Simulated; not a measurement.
Species: Bk2+. Configuration: [Rn] 5f8 7p1 (not the ground configuration). Calculated with a radial shooting solver on a logarithmic mesh with Libxc functionals: Dirac Kohn-Sham, PBE, spin-unpolarised, spherical densities, point nucleus; open shells fill j = l - 1/2 first.

Unscreened Slater integrals over Kohn-Sham orbitals (cm^-1). Large and small components are both included. Empty in this configuration: 7p3/2.

integral,value
"F0(7p1/2,7p1/2)",52002
"F0(7p1/2,5f7/2)",66107
"G4(7p1/2,5f7/2)",3256.2
"F0(7p1/2,5f5/2)",66257
"G2(7p1/2,5f5/2)",3462.9
"F0(7p1/2,6p3/2)",63843
"G2(7p1/2,6p3/2)",4885.1
"F0(7p1/2,7p3/2)",48617
"G2(7p1/2,7p3/2)",25329
"F0(5f7/2,5f7/2)",168290
"F2(5f7/2,5f7/2)",82938
"F4(5f7/2,5f7/2)",53909
"F6(5f7/2,5f7/2)",39490
"F0(5f7/2,5f5/2)",170640
"F2(5f7/2,5f5/2)",84166
"F4(5f7/2,5f5/2)",54744
"G2(5f7/2,5f5/2)",84045
"G4(5f7/2,5f5/2)",54681
"G6(5f7/2,5f5/2)",40073
"F0(5f7/2,6p3/2)",131660
"F2(5f7/2,6p3/2)",57300
"G2(5f7/2,6p3/2)",36972
"G4(5f7/2,6p3/2)",27347
"F0(5f7/2,7p3/2)",59142
"F2(5f7/2,7p3/2)",10629
"G2(5f7/2,7p3/2)",2869.4
"G4(5f7/2,7p3/2)",2581.4
"F0(5f5/2,5f5/2)",173070
"F2(5f5/2,5f5/2)",85509
"F4(5f5/2,5f5/2)",55673
"F0(5f5/2,6p3/2)",132660
"F2(5f5/2,6p3/2)",56791
"G2(5f5/2,6p3/2)",35442
"G4(5f5/2,6p3/2)",26400
"F0(5f5/2,7p3/2)",59263
"F2(5f5/2,7p3/2)",10329
"G2(5f5/2,7p3/2)",2768.4
"G4(5f5/2,7p3/2)",2489.2
"F0(6p3/2,6p3/2)",116040
"F2(6p3/2,6p3/2)",63540
"F0(6p3/2,7p3/2)",57300
"F2(6p3/2,7p3/2)",15012
"G0(6p3/2,7p3/2)",2742.8
"G2(6p3/2,7p3/2)",3847.3
"F0(7p3/2,7p3/2)",46039
"F2(7p3/2,7p3/2)",25609

The run behind this took 0.18 s on one thread (processor not recorded).
